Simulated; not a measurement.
Values are calculated unless marked as measured or tabulated.
Species: the lawrencium ion Lr26+. Configuration: [Xe] 4f14 5d9 (the NIST ground configuration). Code: a radial shooting solver on a logarithmic mesh with Libxc functionals. Model: Dirac Kohn-Sham, relativistic LDA (MacDonald-Vosko exchange, VWN5 correlation), spin-unpolarised, spherical densities, finite nucleus; open shells fill j = l - 1/2 first; Fermi nuclear charge, rms radius 5.95 fm (estimated from 0.836 A^(1/3) + 0.57 fm).

Unscreened Slater integrals over Kohn-Sham orbitals (cm^-1). Large and small components are both included. Empty in this configuration: 6s1/2.

integral,value
"F0(5d5/2,5d5/2)",305620
"F2(5d5/2,5d5/2)",161980
"F4(5d5/2,5d5/2)",112010
"F0(5d5/2,5d3/2)",309890
"F2(5d5/2,5d3/2)",163890
"G2(5d5/2,5d3/2)",163030
"G4(5d5/2,5d3/2)",112780
"F0(5d5/2,5p3/2)",316110
"F2(5d5/2,5p3/2)",167480
"G1(5d5/2,5p3/2)",212130
"G3(5d5/2,5p3/2)",135340
"F0(5d5/2,5p1/2)",331410
"G3(5d5/2,5p1/2)",122910
"F0(5d5/2,6s1/2)",242690
"G2(5d5/2,6s1/2)",43503
"F0(5d3/2,5d3/2)",314450
"F2(5d3/2,5d3/2)",166360
"F0(5d3/2,5p3/2)",321020
"F2(5d3/2,5p3/2)",170610
"G1(5d3/2,5p3/2)",216570
"G3(5d3/2,5p3/2)",138470
"F0(5d3/2,5p1/2)",337490
"G1(5d3/2,5p1/2)",206570
"F0(5d3/2,6s1/2)",244480
"G2(5d3/2,6s1/2)",39412
"F0(5p3/2,5p3/2)",328270
"F2(5p3/2,5p3/2)",176320
"F0(5p3/2,5p1/2)",346170
"G2(5p3/2,5p1/2)",168400
"F0(5p3/2,6s1/2)",247060
"G1(5p3/2,6s1/2)",30702
"F0(5p1/2,5p1/2)",369540
"F0(5p1/2,6s1/2)",253690
"G1(5p1/2,6s1/2)",24221
"F0(6s1/2,6s1/2)",213660

Cost: the calculation behind this needed 0.15 s of wall time on one thread (processor not recorded).
